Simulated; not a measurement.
Values are calculated unless marked as measured or tabulated.
Question: Coulomb parameter of the 4f shell of the holmium ion Ho3+ in the model configuration [Xe] 4f8.5 6s1.5, as a second difference U = [E(n + 0.5) + E(n - 0.5) - 2 E(n)] / (0.5)^2 with all orbitals relaxed. "Bare": the charge of the atom changes with n. "Screened": the 6s shell takes up the change at fixed total charge, which measures U(4f,4f) + U(6s,6s) - 2 U(4f,6s). Code: a radial shooting solver on a logarithmic mesh with Libxc functionals. Model: scalar-relativistic Kohn-Sham, PBE, spin-unpolarised, spherical densities, finite nucleus; Fermi nuclear charge, rms radius 5.2022 fm. Estimate both.

Answer: U(bare) = 21.444 eV, U(screened by 6s) = 9.457 eV, against the Slater integral F0(4f,4f) = 34.433 eV with frozen orbitals.

Run times: 5 timed runs behind this took 0.1 to 0.11 s of wall time each (median 0.11 s), on one thread (processor not recorded).
